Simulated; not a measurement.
A relaxation, step by step

C$_{2}$H$_{6}$BFS, closed shell, PBE0-D4/def2-TZVP. Settings:

```yaml
hamiltonian: {xc: pbe0, dispersion: d4}
relax: {f_tol: 0.005, max_steps: 200}
```

Start, a step off a saddle point along its unstable mode:

B1  (0.400, -0.067, 1.248)
C2  (-0.196, 0.565, -0.092)
C3  (-0.565, -0.575, -1.033)
S4  (2.110, 0.355, 1.601)
H5  (1.310, 0.751, 0.512)
F6  (-0.406, -0.871, 1.945)
H7  (0.345, 1.329, -0.684)
H8  (-1.048, 1.110, 0.312)
H9  (-1.173, -0.214, -1.854)
H10  (0.338, -1.034, -1.458)
H11  (-1.115, -1.348, -0.498)
(Å)

| step | energy less the last (meV) | largest force component (eV/Å) |
| --- | --- | --- |
| 1 | 1717.3 | 2.364 |
| 4 | 417.5 | 1.338 |
| 7 | 24.6 | 0.247 |
| 10 | 13.0 | 0.025 |
| 13 | 11.4 | 0.056 |
| 16 | 8.1 | 0.085 |
| 19 | 5.4 | 0.119 |
| 22 | 3.3 | 0.103 |
| 25 | 1.5 | 0.067 |
| 28 | 0.7 | 0.027 |
| 31 | 0.5 | 0.031 |
| 34 (rejected trial) | 0.3 | 0.061 |
| 37 | 0.2 | 0.023 |
| 40 | 0.1 | 0.034 |
| 43 | 0.0 | 0.003 |
| 46 | 0.0 | 0.005 |
| 48 | 0.0 | 0.002 |

Step 7, positions (Å) and forces (eV/Å):

```csv
atom,x,y,z,Fx,Fy,Fz
B1,0.314,-0.021,1.213,0.061,0.086,-0.203
C2,-0.400,0.522,-0.071,0.010,0.090,0.132
C3,-0.645,-0.607,-1.078,0.014,0.003,0.016
S4,2.070,0.193,1.588,0.056,0.234,-0.086
H5,2.314,1.078,0.595,-0.043,-0.247,0.160
F6,-0.367,-0.762,2.080,-0.049,-0.107,0.076
H7,0.184,1.317,-0.537,0.019,0.025,-0.057
H8,-1.357,0.970,0.221,-0.033,-0.044,0.007
H9,-1.175,-0.239,-1.958,-0.032,-0.007,-0.020
H10,0.299,-1.039,-1.417,0.015,-0.028,-0.013
H11,-1.237,-1.411,-0.636,-0.018,-0.003,-0.013
```

Step 10, positions (Å) and forces (eV/Å):

```csv
atom,x,y,z,Fx,Fy,Fz
B1,0.328,-0.018,1.201,0.025,-0.003,-0.011
C2,-0.385,0.525,-0.081,0.011,-0.016,-0.012
C3,-0.657,-0.608,-1.080,-0.006,0.013,0.005
S4,2.054,0.266,1.661,-0.020,0.009,-0.005
H5,2.344,1.052,0.614,0.001,-0.001,0.007
F6,-0.350,-0.804,2.036,-0.007,-0.001,0.004
H7,0.191,1.318,-0.564,-0.010,-0.002,0.005
H8,-1.341,0.966,0.224,0.011,0.008,0.010
H9,-1.209,-0.241,-1.948,-0.003,-0.005,-0.007
H10,0.273,-1.053,-1.442,0.003,0.002,0.005
H11,-1.248,-1.404,-0.622,-0.006,-0.005,-0.002
```

Step 43, positions (Å) and forces (eV/Å):

```csv
atom,x,y,z,Fx,Fy,Fz
B1,0.611,-0.212,1.020,-0.002,0.000,-0.003
C2,-0.067,0.368,-0.267,0.001,0.001,0.001
C3,-0.948,-0.617,-1.029,0.000,0.000,0.000
S4,1.768,0.698,2.074,0.001,0.000,0.002
H5,1.747,1.826,1.348,0.000,0.001,0.000
F6,0.350,-1.455,1.419,0.001,-0.002,0.002
H7,0.718,0.768,-0.921,0.000,0.000,-0.001
H8,-0.649,1.250,0.031,-0.001,0.000,0.000
H9,-1.399,-0.150,-1.907,0.000,0.000,0.000
H10,-0.375,-1.482,-1.369,0.000,0.000,0.000
H11,-1.757,-0.994,-0.400,0.000,0.000,0.000
```

Last step (48):

| atom | x (Å) | y (Å) | z (Å) |
| --- | --- | --- | --- |
| B1 | 0.6220 | -0.2167 | 1.0123 |
| C2 | -0.0575 | 0.3638 | -0.2741 |
| C3 | -0.9558 | -0.6138 | -1.0235 |
| S4 | 1.7536 | 0.7041 | 2.0849 |
| H5 | 1.7110 | 1.8422 | 1.3749 |
| F6 | 0.3863 | -1.4696 | 1.3936 |
| H7 | 0.7317 | 0.7443 | -0.9349 |
| H8 | -0.6232 | 1.2582 | 0.0171 |
| H9 | -1.4008 | -0.1494 | -1.9060 |
| H10 | -0.3975 | -1.4918 | -1.3551 |
| H11 | -1.7696 | -0.9714 | -0.3892 |

The run took about 2 min on 4 CPU threads of an Arm Neoverse V2 (shared host).
